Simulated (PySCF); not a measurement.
AlAsF2H4, neutral, multiplicity 1.

```xyz
8

Al     1.3571     0.4520     0.0000
H      1.4995     2.0166     0.0000
F      1.6145    -0.4008     1.4189
F      1.6145    -0.4008    -1.4189
As    -1.2786    -0.0032     0.0000
H     -2.1681     0.4458    -1.1397
H     -1.6723    -1.4637     0.0000
H     -2.1681     0.4458     1.1397
```

Geometry optimised at B3LYP-D3(BJ)/def2-SVP. The structure was generated by enumeration; whether it is a known compound was not checked.

Level of theory: HF/pcSseg-1 (PySCF). Non-relativistic, no solvent.

Computed absolute GIAO shielding of each atom: isotropic value and principal components (ppm):
| atom | σ(iso) | σ11 | σ22 | σ33 | span |
|---|---|---|---|---|---|
| Al1 | 518.6 | 458.9 | 521.1 | 575.7 | 116.8 |
| H2 | 27.8 | 24.4 | 25.3 | 33.5 | 9.0 |
| F3 | 385.1 | 339.6 | 376.9 | 438.9 | 99.3 |
| F4 | 385.1 | 339.6 | 376.9 | 438.9 | 99.3 |
| As5 | 1880.8 | 1861.7 | 1887.9 | 1892.9 | 31.2 |
| H6 | 28.0 | 21.6 | 22.0 | 40.5 | 18.9 |
| H7 | 27.9 | 21.6 | 21.9 | 40.0 | 18.4 |
| H8 | 28.0 | 21.6 | 22.0 | 40.5 | 18.9 |
